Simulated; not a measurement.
Reactions of CH6FNSSi (`NC(F)([SiH3])S`).

Isolated molecules relaxed with PBE0-D4/def2-TZVP; ΔE leaves out vibrations. CBS: MP2 limit from def2 TZ/QZ plus the TZ coupled-cluster correction, frozen cores. This one scheme is used for every species. For As outer-core shells are correlated without core-valence functions, which leaves a few kJ/mol of doubt a bond. Scalar relativity is left out up to krypton. Each species was taken in one conformer, which may not be the lowest.

```json
{"reaction": "`NC(F)([SiH3])S` + `O[SiH2]S` → `[SiH3]O[SiH2]S` + `NC(F)S`", "MP2/CBS(def2) (kJ/mol)": "-116"}
{"reaction": "`NC(F)([SiH3])S` + `NBF` → `FBN[SiH3]` + `NC(F)S`", "MP2/CBS(def2) (kJ/mol)": "-55"}
{"reaction": "`NC(F)([SiH3])S` + `F[SiH2]P` → `F[SiH2]P[SiH3]` + `NC(F)S`", "MP2/CBS(def2) (kJ/mol)": "-42"}
{"reaction": "`NC(F)([SiH3])S` + `C[AsH]C` → `C[As](C)[SiH3]` + `NC(F)S`", "MP2/CBS(def2) (kJ/mol)": "-42"}
{"reaction": "`NC(F)([SiH3])S` + `C#CSC=O` → `C#CS[SiH3]` + `NC(F)(S)C=O`", "MP2/CBS(def2) (kJ/mol)": "-64"}
{"reaction": "`NC(F)([SiH3])S` + `NC([SiH3])S` → `NC([SiH3])S[SiH3]` + `NC(F)S`", "MP2/CBS(def2) (kJ/mol)": "-74"}
{"reaction": "`NC(F)([SiH3])S` + `OC(F)CF` → `OC(F)([SiH3])CF` + `NC(F)S`", "MP2/CBS(def2) (kJ/mol)": "20"}
{"reaction": "`NC(F)([SiH3])S` + `C=N` → `N=CC(F)([SiH3])S` + NH₃", "MP2/CBS(def2) (kJ/mol)": "-40"}
```

(1) Give the CCSD(T)/CBS values in the same order. (Estimate.)

Largest T1 diagnostic: 0.017, for `C#CSC=O`.

Answers

(1) Computed: -115, -54, -40, -40, -64, -71, 17, -35 kJ/mol.

Wall-clock times of runs on species here (4 to 14 atoms): PBE0-D4/def2-TZVP relaxation (20 runs), 2.4 s to 2.1 min each on 2 to 4 threads, plus one NVIDIA H100 GPU for 2 of the runs; PBE0-D4/def2-TZVP vibrational analysis (15 runs), 7.5 s to 3.6 min each on 2 to 4 threads. They ran on various AMD EPYC, Arm Neoverse and Intel Xeon processors (where recorded). Some hosts and some GPUs were shared with other jobs. The program was a development build.
